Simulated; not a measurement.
The gradient vanishes at this geometry of C2H3FSi (drawn as FC#C[SiH3]) (point group C2v).

```xyz
7

F     -3.2537     0.0000     0.0000
C     -1.9743     0.0000     0.0000
C     -0.7448     0.0000     0.0000
Si     1.1228     0.0000     0.0000
H      1.0864     1.5322     0.0000
H      1.0864    -1.5322     0.0000
H      2.6772     0.0000     0.0000
```
Charge 0, spin multiplicity 1.

Question: Is this stationary point a minimum or a saddle point for PBE/def2-TZVP, restricted? Give the evidence from the Hessian.

Answer: First-order saddle, 1530i cm⁻¹. Harmonic wavenumbers (cm⁻¹): 1530i, 80, 111, 328, 427, 450, 749, 822, 1124, 1140, 1303, 1804, 1946, 1958, 2186. The lowest imaginary mode moves mainly H7, H5, H6. Stepping along it and relaxing lowers the energy by 319.7 kJ/mol: the bonds are kept (that point against this one: H–Si 1.49 against 1.53/1.55 Å; C–Si 1.82 against 1.87 Å; sorted bond angles differing by up to 70°), and the point group is then C3v (minimum).  The drop is so large because the silicon is held square-planar at the saddle and becomes tetrahedral on relaxing.
